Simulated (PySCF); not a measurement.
Parent: `[cH:1]1[cH:2][cH:3][cH:4][cH+:5][cH:6][cH:7]1` (charge +1), [C7H7]+.

The calculation used PySCF 2.14.0, PBE0-D3(BJ)/def2-SVP geometry optimisation, gas phase. One conformer each, not checked by frequencies here.

| coordinate of the parent | value |
| --- | --- |
| C1–C2 | 1.397 Å |
| C2–C3 | 1.397 Å |
| C3–C4 | 1.397 Å |
| C4–C5 | 1.397 Å |
| C5–C6 | 1.397 Å |
| C6–C7 | 1.397 Å |
| C1–C7 | 1.397 Å |
| C2–C1–C7 | 128.6° |
| C1–C2–C3 | 128.6° |
| C2–C3–C4 | 128.6° |
| C3–C4–C5 | 128.6° |
| C4–C5–C6 | 128.6° |
| C5–C6–C7 | 128.6° |
| C1–C7–C6 | 128.6° |

Task: How does the shared frame change in `[CH3:1][Se:2][c:3]1[cH:4][cH:5][cH:6][cH+:7][cH:8][cH:9]1` (charge +1) with C1–Se2–C3–C4 180°, [C8H9Se]+? Atoms pair as C1 = C3, C2 = C4, C3 = C5, C4 = C6, C5 = C7, C6 = C8, C7 = C9 (parent first).

Result: 
```json
{"parent": "C1–C2", "relative": "C3–C4", "value in the relative": "1.419 Å", "change": "+0.022"}
{"parent": "C2–C3", "relative": "C4–C5", "value in the relative": "1.380 Å", "change": "-0.017"}
{"parent": "C3–C4", "relative": "C5–C6", "value in the relative": "1.411 Å", "change": "+0.014"}
{"parent": "C4–C5", "relative": "C6–C7", "value in the relative": "1.380 Å", "change": "-0.017"}
{"parent": "C5–C6", "relative": "C7–C8", "value in the relative": "1.410 Å", "change": "+0.013"}
{"parent": "C6–C7", "relative": "C8–C9", "value in the relative": "1.382 Å", "change": "-0.015"}
{"parent": "C1–C7", "relative": "C3–C9", "value in the relative": "1.415 Å", "change": "+0.018"}
{"parent": "C2–C1–C7", "relative": "C4–C3–C9", "value in the relative": "125.5°", "change": "-3.1"}
{"parent": "C1–C2–C3", "relative": "C3–C4–C5", "value in the relative": "129.9°", "change": "+1.3"}
{"parent": "C2–C3–C4", "relative": "C4–C5–C6", "value in the relative": "129.6°", "change": "+1.0"}
{"parent": "C3–C4–C5", "relative": "C5–C6–C7", "value in the relative": "127.9°", "change": "-0.7"}
{"parent": "C4–C5–C6", "relative": "C6–C7–C8", "value in the relative": "127.8°", "change": "-0.8"}
{"parent": "C5–C6–C7", "relative": "C7–C8–C9", "value in the relative": "130.1°", "change": "+1.5"}
{"parent": "C1–C7–C6", "relative": "C3–C9–C8", "value in the relative": "129.3°", "change": "+0.7"}
```

Of the parent's bonds, C1–C2 changes most (+0.022 Å). Bonds of the relative outside the shared frame: C1–Se2 1.930, Se2–C3 1.864 Å. Point group D7h → Cs.

Run times: of two timed runs behind this (PBE0-D3(BJ)/def2-SVP geometry optimisation; inputs of 14 to 18 atoms), the shorter took 20 s of wall time and the longer 96 s, on one thread of Arm Neoverse V1. The hosts were shared with other jobs, which can slow a run.
